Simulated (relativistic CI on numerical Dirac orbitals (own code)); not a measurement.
**Energy levels of Sg LXXXVIII**

Calculated at this level of theory: Dirac-Coulomb-Breit CI, KLI orbitals optimised for each configuration, model QED, unscaled Slater integrals (own radial code, finite nucleus).

Configurations in the expansion (outside the closed core [Ne]): 3s²3p⁶3d, 3s²3p⁵3d², 3s3p⁶3d², 3s²3p⁶4s, 3s²3p⁶4p, 3s²3p⁶4d, 3s²3p⁵3d4s, 3s²3p⁶4f, 3s²3p⁵3d4p, 3p⁶3d³, 3p⁵3d⁴, 3p⁵3d³4s. Double excitations out of closed p, d and f shells are left out; levels of such configurations are missing from the list, as are those of other unlisted configurations, and high levels can miss mixing partners. These lack a partner that the ground configuration has and come out too high: 3s²3p⁵3d4p.

The lowest level is 3s²3p⁶3d ²D3/2, with 100 % of that term; Hund's rules for 3s²3p⁶3d give ²D with J = 3/2, in agreement.

| No. | Configuration | Term | J | E (eV) | % | Next component (%) | jj configuration (%) |
| --- | --- | --- | --- | --- | --- | --- | --- |
| 1 | 3s²3p⁶3d | ²D | 3/2 | 0.00 | 100 |  | 3d3/2 (100) |
| 2 | 3s²3p⁶3d | ²D | 5/2 | 407.63 | 100 |  | 3d5/2 (100) |
| 3 | 3s²3p⁵3d² | ⁴D° | 3/2 | 410.23 | 33 | 28 ⁴F° | 3p3/2^3 3d3/2^2 (100) |
| 4 | 3s²3p⁵3d² | ⁴D° | 1/2 | 418.78 | 74 | 23 ²P° | 3p3/2^3 3d3/2^2 (99) |
| 5 | 3s²3p⁵3d² | ⁴F° | 5/2 | 421.08 | 31 | 24 ²D° | 3p3/2^3 3d3/2^2 (100) |
| 6 | 3s²3p⁵3d² | ²G° | 7/2 | 421.88 | 36 | 28 ²F° | 3p3/2^3 3d3/2^2 (100) |
| 7 | 3s²3p⁵3d² | ²P° | 3/2 | 464.30 | 38 | 17 ⁴P° | 3p3/2^3 3d3/2^2 (100) |
| 8 | 3s²3p⁵3d² | ⁴D° | 5/2 | 807.15 | 48 | 24 ²F° | 3p3/2^3 3d3/2 3d5/2 (100) |
| 9 | 3s²3p⁵3d² | ⁴G° | 9/2 | 811.37 | 69 | 21 ²G° | 3p3/2^3 3d3/2 3d5/2 (100) |
| 10 | 3s²3p⁵3d² | ⁴F° | 7/2 | 818.68 | 49 | 23 ⁴D° | 3p3/2^3 3d3/2 3d5/2 (100) |
| 11 | 3s²3p⁵3d² | ⁴D° | 3/2 | 826.61 | 49 | 32 ²D° | 3p3/2^3 3d3/2 3d5/2 (100) |
| 12 | 3s²3p⁵3d² | ²H° | 11/2 | 827.24 | 77 | 23 ⁴G° | 3p3/2^3 3d3/2 3d5/2 (100) |
| 13 | 3s²3p⁵3d² | ⁴P° | 5/2 | 828.29 | 40 | 29 ²F° | 3p3/2^3 3d3/2 3d5/2 (100) |
| 14 | 3s²3p⁵3d² | ²G° | 7/2 | 831.23 | 42 | 29 ²F° | 3p3/2^3 3d3/2 3d5/2 (100) |
| 15 | 3s²3p⁵3d² | ²S° | 1/2 | 844.13 | 37 | 28 ⁴P° | 3p3/2^3 3d3/2 3d5/2 (100) |
| 16 | 3s²3p⁵3d² | ²G° | 7/2 | 849.91 | 36 | 35 ²F° | 3p3/2^3 3d3/2 3d5/2 (100) |
| 17 | 3s²3p⁵3d² | ⁴D° | 5/2 | 853.29 | 51 | 38 ²D° | 3p3/2^3 3d3/2 3d5/2 (100) |
| 18 | 3s²3p⁵3d² | ²G° | 9/2 | 856.39 | 66 | 21 ²H° | 3p3/2^3 3d3/2 3d5/2 (100) |
| 19 | 3s²3p⁵3d² | ⁴S° | 3/2 | 860.35 | 39 | 28 ²D° | 3p3/2^3 3d3/2 3d5/2 (100) |
| 20 | 3s²3p⁵3d² | ²D° | 3/2 | 889.32 | 48 | 22 ⁴F° | 3p3/2^3 3d3/2 3d5/2 (100) |
| 21 | 3s²3p⁵3d² | ²F° | 5/2 | 896.72 | 80 | 13 ²D° | 3p3/2^3 3d3/2 3d5/2 (99) |
| 22 | 3s²3p⁵3d² | ²P° | 1/2 | 905.55 | 74 | 21 ⁴D° | 3p3/2^3 3d3/2 3d5/2 (99) |
| 23 | 3s²3p⁵3d² | ⁴G° | 11/2 | 1216.56 | 77 | 23 ²H° | 3p3/2^3 3d5/2^2 (100) |
| 24 | 3s²3p⁵3d² | ²D° | 5/2 | 1231.86 | 53 | 19 ²F° | 3p3/2^3 3d5/2^2 (100) |
| 25 | 3s²3p⁵3d² | ⁴F° | 9/2 | 1234.09 | 53 | 41 ²G° | 3p3/2^3 3d5/2^2 (100) |
| 26 | 3s²3p⁵3d² | ²F° | 7/2 | 1240.92 | 51 | 41 ⁴D° | 3p3/2^3 3d5/2^2 (100) |
| 27 | 3s²3p⁵3d² | ²P° | 1/2 | 1253.61 | 60 | 26 ²S° | 3p3/2^3 3d5/2^2 (100) |
| 28 | 3s²3p⁵3d² | ²F° | 7/2 | 1274.88 | 48 | 32 ⁴D° | 3p3/2^3 3d5/2^2 (100) |
| 29 | 3s²3p⁵3d² | ²P° | 3/2 | 1291.28 | 50 | 27 ²D° | 3p3/2^3 3d5/2^2 (100) |
| 30 | 3s²3p⁵3d² | ²D° | 5/2 | 1307.17 | 59 | 16 ²F° | 3p3/2^3 3d5/2^2 (99) |
| 31 | 3s²3p⁵3d² | ²P° | 3/2 | 1309.75 | 62 | 13 ²D° | 3p3/2^3 3d5/2^2 (99) |
| 32 | 3s²3p⁵3d² | ⁴G° | 5/2 | 2542.46 | 49 | 39 ²F° | 3p1/2 3p3/2^4 3d3/2^2 (100) |
| 33 | 3s²3p⁵3d² | ²P° | 1/2 | 2615.06 | 53 | 34 ⁴D° | 3p1/2 3p3/2^4 3d3/2^2 (100) |
| 34 | 3s²3p⁵3d² | ²D° | 3/2 | 2619.82 | 48 | 29 ⁴F° | 3p1/2 3p3/2^4 3d3/2^2 (100) |
| 35 | 3s²3p⁵3d² | ⁴G° | 7/2 | 2938.75 | 50 | 22 ²G° | 3p1/2 3p3/2^4 3d3/2 3d5/2 (100) |
| 36 | 3s3p⁶3d² | ⁴F | 3/2 | 2942.18 | 71 | 25 ²D | 3s 3d3/2^2 (100) |
| 37 | 3s²3p⁵3d² | ²D° | 5/2 | 2942.75 | 24 | 23 ⁴F° | 3p1/2 3p3/2^4 3d3/2 3d5/2 (100) |
| 38 | 3s²3p⁵3d² | ⁴D° | 3/2 | 2952.75 | 40 | 26 ²D° | 3p1/2 3p3/2^4 3d3/2 3d5/2 (100) |
| 39 | 3s3p⁶3d² | ⁴F | 5/2 | 2958.30 | 35 | 33 ²F | 3s 3d3/2^2 (100) |
| 40 | 3s²3p⁵3d² | ⁴P° | 1/2 | 2958.44 | 49 | 28 ⁴D° | 3p1/2 3p3/2^4 3d3/2 3d5/2 (100) |
| 41 | 3s²3p⁵3d² | ²H° | 9/2 | 2959.87 | 56 | 31 ²G° | 3p1/2 3p3/2^4 3d3/2 3d5/2 (100) |
| 42 | 3s3p⁶3d² | ⁴P | 1/2 | 2993.45 | 46 | 37 ²S | 3s 3d3/2^2 (100) |
| 43 | 3s²3p⁵3d² | ²D° | 5/2 | 3006.11 | 32 | 26 ⁴D° | 3p1/2 3p3/2^4 3d3/2 3d5/2 (100) |
| 44 | 3s²3p⁵3d² | ²F° | 7/2 | 3012.61 | 53 | 29 ²G° | 3p1/2 3p3/2^4 3d3/2 3d5/2 (100) |
| 45 | 3s²3p⁵3d² | ²P° | 3/2 | 3022.97 | 38 | 22 ⁴D° | 3p1/2 3p3/2^4 3d3/2 3d5/2 (100) |
| 46 | 3s3p⁶3d² | ⁴F | 7/2 | 3343.82 | 84 | 11 ²F | 3s 3d3/2 3d5/2 (100) |
| 47 | 3s3p⁶3d² | ⁴F | 5/2 | 3349.19 | 56 | 24 ⁴P | 3s 3d3/2 3d5/2 (100) |
| 48 | 3s²3p⁵3d² | ⁴D° | 7/2 | 3349.88 | 41 | 28 ²F° | 3p1/2 3p3/2^4 3d5/2^2 (100) |
| 49 | 3s3p⁶3d² | ⁴P | 3/2 | 3360.99 | 83 | 9 ²D | 3s 3d3/2 3d5/2 (100) |
| 50 | 3s²3p⁵3d² | ²G° | 9/2 | 3361.16 | 41 | 23 ⁴G° | 3p1/2 3p3/2^4 3d5/2^2 (100) |
| 51 | 3s²3p⁵3d² | ²P° | 3/2 | 3368.42 | 30 | 28 ²D° | 3p1/2 3p3/2^4 3d5/2^2 (100) |
| 52 | 3s3p⁶3d² | ²G | 9/2 | 3369.17 | 76 | 24 ⁴F | 3s 3d3/2 3d5/2 (100) |
| 53 | 3s²3p⁵3d² | ²F° | 5/2 | 3374.79 | 39 | 31 ²D° | 3p1/2 3p3/2^4 3d5/2^2 (100) |
| 54 | 3s3p⁶3d² | ²F | 5/2 | 3375.94 | 56 | 28 ⁴P | 3s 3d3/2 3d5/2 (100) |
| 55 | 3s3p⁶3d² | ²G | 7/2 | 3384.04 | 75 | 25 ²F | 3s 3d3/2 3d5/2 (100) |
| 56 | 3s3p⁶3d² | ²P | 3/2 | 3389.72 | 54 | 21 ²D | 3s 3d3/2 3d5/2 (99) |
| 57 | 3s3p⁶3d² | ²P | 1/2 | 3399.18 | 68 | 32 ⁴P | 3s 3d3/2 3d5/2 (100) |
| 58 | 3s²3p⁵3d² | ²P° | 1/2 | 3411.57 | 71 | 20 ⁴D° | 3p1/2 3p3/2^4 3d5/2^2 (100) |
| 59 | 3s3p⁶3d² | ⁴F | 9/2 | 3751.23 | 76 | 24 ²G | 3s 3d5/2^2 (100) |
| 60 | 3s3p⁶3d² | ²D | 5/2 | 3774.69 | 49 | 43 ⁴P | 3s 3d5/2^2 (100) |
| 61 | 3s3p⁶3d² | ²F | 7/2 | 3786.30 | 63 | 20 ²G | 3s 3d5/2^2 (100) |
| 62 | 3s3p⁶3d² | ²D | 3/2 | 3795.05 | 45 | 43 ²P | 3s 3d5/2^2 (100) |
| 63 | 3s3p⁶3d² | ²S | 1/2 | 3822.16 | 63 | 23 ⁴P | 3s 3d5/2^2 (100) |
| 64 | 3s²3p⁶4s | ²S | 1/2 | 4713.82 | 100 |  | 4s (100) |
| 65 | 3s²3p⁶4p | ²P° | 1/2 | 4869.84 | 100 |  | 4p1/2 (100) |
| 66 | 3s²3p⁵3d4s | ⁴P° | 1/2 | 5102.52 | 79 | 20 ²P° | 3p3/2^3 3d3/2 4s (100) |
| 67 | 3s²3p⁵3d4s | ⁴P° | 3/2 | 5121.43 | 50 | 31 ⁴D° | 3p3/2^3 3d3/2 4s (99) |
| 68 | 3s²3p⁵3d4s | ²F° | 7/2 | 5122.74 | 52 | 41 ⁴F° | 3p3/2^3 3d3/2 4s (100) |
| 69 | 3s²3p⁵3d4s | ²P° | 1/2 | 5125.65 | 56 | 36 ⁴D° | 3p3/2^3 3d3/2 4s (100) |
| 70 | 3s²3p⁵3d4s | ²F° | 5/2 | 5125.72 | 40 | 38 ⁴F° | 3p3/2^3 3d3/2 4s (100) |

Energies count from the lowest computed level; ° marks odd parity. Filled j subshells are mostly left out of the jj labels.

The mean weight of the leading LS term, summed over parents, in these 70 levels is 56 %, and that of the leading jj configuration (from the same eigenvectors) 100 %, so jj coupling describes them better and the LS labels are nominal.

At this charge energies of transitions that change n are usually good to better than 1 %, and those within a shell (Δn = 0) to a few per cent.

LS names give the leading component of a level, which can be under half, so a name can repeat, a term be missing and a line seem to break the LS rules.

The calculation behind this took 0.67 s of wall time on one thread of Intel Xeon Platinum 8375C (Ice Lake). The host was shared, so the time is rough.
